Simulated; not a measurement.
Polarisability of the beryllium ion Be2+, [He], at imaginary frequency. Method: scalar-relativistic Kohn-Sham, LB94 model potential, spin-polarised, spherical densities, finite nucleus; Fermi nuclear charge, rms radius 2.519 fm; computed with a radial shooting solver on a logarithmic mesh with Libxc functionals. Response by self-consistent Sternheimer equations with the Hartree and adiabatic LDA kernel, the relativistic mass of each level held fixed and spin-orbit coupling left out.

w (hartree)  alpha1(iw) (bohr^3)  alpha2(iw) (bohr^5)
0.00266                  0.05388              0.01637
0.0143                   0.05388              0.01637
0.0360                   0.05387              0.01637
0.0697                   0.05387              0.01637
0.118                    0.05385              0.01636
0.186                    0.05380              0.01635
0.280                    0.05371              0.01634
0.413                    0.05352              0.01630
0.605                    0.05313              0.01622
0.892                    0.05228              0.01606
1.35                     0.05039              0.01568
2.12                     0.04608              0.01479
3.59                     0.03661              0.01260
6.94                     0.02040             0.007991
17.5                    0.005250             0.002359

Static values: alpha1 = 0.05388 bohr^3 (0.007984 angstrom^3; uncoupled 0.05680), alpha2 = 0.01637 bohr^5, alpha3 = 0.01230 bohr^7. C6 = 0.01169, C8 = 0.01988, triple-dipole C9 = 0.0004641 atomic units. One-pole (London) frequency 4 C6 / (3 alpha1^2) = 5.372 hartree, against 5.451 for minus the highest occupied eigenvalue.

Timing: the run behind this took 0.08 s (wall time) on one thread (processor not recorded).
